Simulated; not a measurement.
Reactions of `OC(O)=NP`.

Calculated with an electronic-structure code (gas phase, PBE0-D4/def2-TZVP geometries, no zero-point term in ΔE). CCSD(T)/CBS is the MP2 limit (def2-TZVPP, def2-QZVPP) plus CCSD(T) − MP2 in def2-TZVPP, frozen cores. This one scheme is used for every species. Functionals use def2-TZVPP. Elements past krypton have def2 core potentials. For Se, Sn outer-core shells are correlated without core-valence functions, which leaves a few kJ/mol of doubt a bond. Scalar relativity is left out up to krypton. One conformer a species, not always the lowest.

```json
{"reaction": "`OC(O)=NP` + `CC[SiH2]C` → `CC[SiH2]P` + `CN=C(O)O`", "PBE0-D4 (kcal/mol)": "7.1", "ωB97M-V (kcal/mol)": "9.1", "CCSD/CBS(def2) (kcal/mol)": "8.0", "CCSD(T)/CBS(def2) (kcal/mol)": "7.9"}
{"reaction": "`OC(O)=NP` + `[SH][SnH3]` → `[PH2][SnH2][SH]` + `N=C(O)O`", "PBE0-D4 (kcal/mol)": "-12.9", "ωB97M-V (kcal/mol)": "-11.8", "CCSD/CBS(def2) (kcal/mol)": "-14.0", "CCSD(T)/CBS(def2) (kcal/mol)": "-13.9"}
{"reaction": "`OC(O)=NP` + `CO[SiH2]F` → `F[SiH2]OP` + `CN=C(O)O`", "PBE0-D4 (kcal/mol)": "-4.4", "ωB97M-V (kcal/mol)": "-6.0", "CCSD/CBS(def2) (kcal/mol)": "-6.8", "CCSD(T)/CBS(def2) (kcal/mol)": "-6.3"}
{"reaction": "`OC(O)=NP` + `O[SiH2]F` → `F[SiH2]OP` + `N=C(O)O`", "PBE0-D4 (kcal/mol)": "2.3", "ωB97M-V (kcal/mol)": "0.2", "CCSD/CBS(def2) (kcal/mol)": "-0.5", "CCSD(T)/CBS(def2) (kcal/mol)": "0.5"}
{"reaction": "`OC(O)=NP` + `C[SiH2]O` → `C[SiH2]OP` + `N=C(O)O`", "PBE0-D4 (kcal/mol)": "1.1", "ωB97M-V (kcal/mol)": "-0.9", "CCSD/CBS(def2) (kcal/mol)": "-1.5", "CCSD(T)/CBS(def2) (kcal/mol)": "-0.6"}
{"reaction": "`OC(O)=NP` + `C[SiH3]` → `C[SiH2]P` + `N=C(O)O`", "PBE0-D4 (kcal/mol)": "-8.9", "ωB97M-V (kcal/mol)": "-7.4", "CCSD/CBS(def2) (kcal/mol)": "-8.6", "CCSD(T)/CBS(def2) (kcal/mol)": "-8.4"}
{"reaction": "`OC(O)=NP` + `C[SiH2]Cl` → `P[SiH2]Cl` + `CN=C(O)O`", "PBE0-D4 (kcal/mol)": "9.3", "ωB97M-V (kcal/mol)": "11.2", "CCSD/CBS(def2) (kcal/mol)": "10.2", "CCSD(T)/CBS(def2) (kcal/mol)": "10.2"}
{"reaction": "`OC(O)=NP` + `[SeH][SiH2][SeH]` → `P[Se][SiH2][SeH]` + `N=C(O)O`", "PBE0-D4 (kcal/mol)": "-7.6", "ωB97M-V (kcal/mol)": "-6.8", "CCSD/CBS(def2) (kcal/mol)": "-7.9", "CCSD(T)/CBS(def2) (kcal/mol)": "-7.8"}
```

Largest T1 diagnostic: 0.014, for `OC(O)=NP`.

Wall times of runs on species here (6 to 14 atoms): PBE0-D4/def2-TZVPP single point (18 runs), 0.7 to 19 s each on 2 to 4 threads; B97M-V/def2-TZVPP single point (16 runs), 2.5 to 33 s each on 2 to 4 threads; CCSD(T)/def2-QZVPP single point, 12 s on one NVIDIA H100 GPU, with 2 threads; MP2/def2-QZVPP single point (16 runs), 4.4 to 74 s each on 2 to 4 threads; CCSD(T)/def2-TZVPP single point (18 runs), 3.9 s to 7 min each on 2 to 4 threads; PBE0-D4/def2-TZVP vibrational analysis (16 runs), 18 s to 7.7 min each on 2 to 4 threads. They ran on various AMD EPYC, Arm Neoverse and Intel Xeon processors (where recorded). Some hosts and some GPUs were shared with other jobs. The program was a development build.
